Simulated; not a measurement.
Reaction (substitution at a C–B bond): `BCC(F)Br` + H–F → `FCC(F)Br` + BH₃

Program: an electronic-structure code. Geometries: PBE0-D4/def2-TZVP. ΔE: electronic, gas phase. CBS: MP2 limit from def2 TZ/QZ plus the TZ coupled-cluster correction, frozen cores. This one scheme is used for every species. DFT in def2-TZVPP. For Br outer-core shells are correlated without core-valence functions, which leaves a few kJ/mol of doubt a bond. Scalar relativity is left out up to krypton. One conformer a species, not always the lowest.

Q: Is it downhill or uphill in electronic energy at CCSD(T)/CBS, and by how much? (Best estimate.)

A: Computed: Uphill: ΔE = +26.5 kcal/mol.

Q: What do these levels give: B2PLYP, MP2/def2-TZVPP, SCS-MP2/def2-TZVPP, CCSD/def2-TZVPP, CCSD(T)/def2-TZVPP, HF/CBS(def2)? (Best estimate.)

A: The calculation gave: B2PLYP 23.8, MP2/def2-TZVPP 27.6, SCS-MP2/def2-TZVPP 24.6, CCSD/def2-TZVPP 24.5, CCSD(T)/def2-TZVPP 25.1, HF/CBS(def2) 18.9 kcal/mol.

Largest T1 diagnostic among the species: 0.010.

The D4 term adds +1.1 kcal/mol with B3LYP and +0.6 kcal/mol with PBE0; it sums over pairs of atoms, weighted by their polarisabilities, and B3LYP, whose exchange is more repulsive, gets the larger term. In def2-TZVPP, CCSD(T) changes the Hartree–Fock value by +6.3 kcal/mol (the triples alone add +0.6 kcal/mol) and MP2 changes it by +8.8 kcal/mol.

B3LYP here is the variant with VWN-RPA as its local correlation; programs differ in this.

Wall times of runs on species here (2 to 10 atoms): PBE0-D4/def2-TZVPP single point (4 runs), 0.15 to 2.7 s each; CCSD(T)/def2-TZVPP single point (4 runs), 0.25 s to 3.4 min each. They ran on 2 to 4 threads of AMD EPYC 7B13 or Arm Neoverse V2 (where recorded). Some hosts were shared with other jobs. The program was a development build.
